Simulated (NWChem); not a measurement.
System: GaH$_{5}$SO; SMILES of its parts S.[GaH2][OH]

```xyz
8

Ga     0.3994     0.7750    -0.0553
H      1.1721     1.1229     1.2674
H      0.9834     0.6576    -1.5034
O     -1.4105     1.0376    -0.0325
H     -1.7264     1.4968     0.7521
S     -0.2157    -1.8359     0.2901
H     -1.3834    -1.1367     0.2404
H     -0.2397    -2.0943    -1.0356
```
Atoms are numbered in this order, from 1.

Level: PBE0/def2-SVP (NWChem), optimised geometry, unscaled harmonic frequencies. 

```tsv
frequency (cm⁻¹)	IR intensity (km/mol)
102	29.4
141	24.9
198	23.8
306	31.8
353	22.7
417	104.5
486	24.2
500	52.3
643	158.8
663	160.9
744	98.4
813	107.8
1199	0.0
1970	177.5
1990	158.4
2608	65.9
2729	6.7
3914	53.9
```

```
Quantity                                                                           Result
-----------------------------------------------------------------------  ----------------
zero-point energy                                                           28.3 kcal/mol
thermal correction to the enthalpy at 298.15 K (with zero-point energy)     33.1 kcal/mol
heat capacity Cv                                                         22.3 cal/(mol K)
entropy at 298.15 K and 1 atm (symmetry number 1)                        80.9 cal/(mol K)
dipole moment                                                                      1.63 D
```

Rigid rotor and harmonic oscillator.
